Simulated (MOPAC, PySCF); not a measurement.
The same groups moved round the core (propene cyano+silyl). Isolated molecules, 0 K electronic values unless said otherwise. One relaxed conformer stands for each flexible species; it need not be the lowest. Strings in code marks are SMILES.

Quantity: electronic energy of isomers of C4H7NSi relative to `C/C=C(/[SiH3])C#N`, in kcal/mol. Semi-empirical values (MOPAC) are differences of heats of formation.

Level 1: B3LYP/6-31G* // B3LYP-D3(BJ)/def2-TZVP (PySCF)
Level 2: PBE/6-31G* // B3LYP-D3(BJ)/def2-TZVP (PySCF)
Level 3: PM3 // B3LYP-D3(BJ)/def2-TZVP (MOPAC)
Level 4: PM6 // B3LYP-D3(BJ)/def2-TZVP (MOPAC)

```tsv
species	level 1	level 2	level 3	level 4
`C/C(C#N)=C/[SiH3]`	2.80	2.80	3.55	3.23
`N#C/C=C\C[SiH3]`	2.67	2.24	5.04	4.59
`N#CC/C=C\[SiH3]`	8.76	9.31	6.58	8.14
`C=C[C@@H]([SiH3])C#N`	9.57	9.90	7.46	7.82
`C=C(C#N)C[SiH3]`	5.51	5.41	6.93	6.15
`C/C=C(\[SiH3])C#N`	2.42	2.17	0.60	0.33
`C/C([SiH3])=C\C#N`	2.20	1.93	1.51	4.23
`N#CC/C=C/[SiH3]`	6.99	7.89	5.31	7.36
```
